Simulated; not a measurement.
The gradient vanishes at this geometry of [stibine]+.

```xyz
4

Sb    -0.0015    -0.0064     0.4014
H     -1.0222    -1.2138    -0.1572
H     -0.5415     1.4958    -0.1116
H      1.5650    -0.2756    -0.1326
```
Charge +1, spin multiplicity 2.

Q: Minimum or saddle, according to r2SCAN/def2-TZVP with def2 ECPs, unrestricted?

A: Minimum. Harmonic wavenumbers (cm⁻¹): 644, 751, 751, 2026, 2088, 2089. No other multiplicity that converged ends lower. At this point <S²> = 0.75. Spin–orbit coupling is left out, which matters for heavy atoms.
